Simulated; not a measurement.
Neutral beryllium, 4 electrons, occupied as [He] 2s2. Method: Dirac Kohn-Sham, AM05, spin-unpolarised, spherical densities, point nucleus; computed with a radial shooting solver on a logarithmic mesh with Libxc functionals.

X-ray form factor f0, the Fourier transform of the density (f0(0) = 4):

sin(theta)/lambda (1/angstrom)  f0 (electrons)
0.05                                     3.713
0.1                                      3.079
0.15                                     2.473
0.2                                      2.061
0.25                                     1.821
0.3                                      1.683
0.4                                      1.510
0.5                                      1.351
0.6                                      1.182
0.8                                      0.864
1                                        0.612
1.25                                     0.396
1.5                                      0.259
2                                        0.119

Run time: the calculation behind this took 0.07 s of wall time on one thread (processor not recorded).
